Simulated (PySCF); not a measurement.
H₂Be, singlet, at a GFN2-xTB geometry (such geometries of metal compounds can be far from the true shape).

The PySCF input:
```python
from pyscf import gto, scf, dft

mol = gto.M(
    atom='''
Be    0.00000000    0.00000000    0.00000000
H     0.00000000    0.00000000    1.27939097
H    -0.00000000   -0.00000000   -1.27939097
''',
    basis='6-31g*',
    verbose=5,
)

mf = dft.RKS(mol)
mf.xc = 'o3lyp'
mf.kernel()
```

Problem. What is the computed HOMO energy (O3LYP/6-31G* (PySCF))?

Solution. -8.05 eV

Problem. Work out the nuclear repulsion energy at this geometry (it doesn't depend on the functional or basis).

Solution. 3.5157 Eh

Problem. Give the HOMO-LUMO gap at the level O3LYP/6-31G*.

Solution. 7.37 eV

Problem. What is the computed dipole moment (O3LYP/6-31G*)?

Solution. 0.00 D

Problem. Predict the Mulliken (on the basis functions themselves) charges in atom order from O3LYP/6-31G*.

Solution. Be1 0.01, H2 0.00, H3 0.00
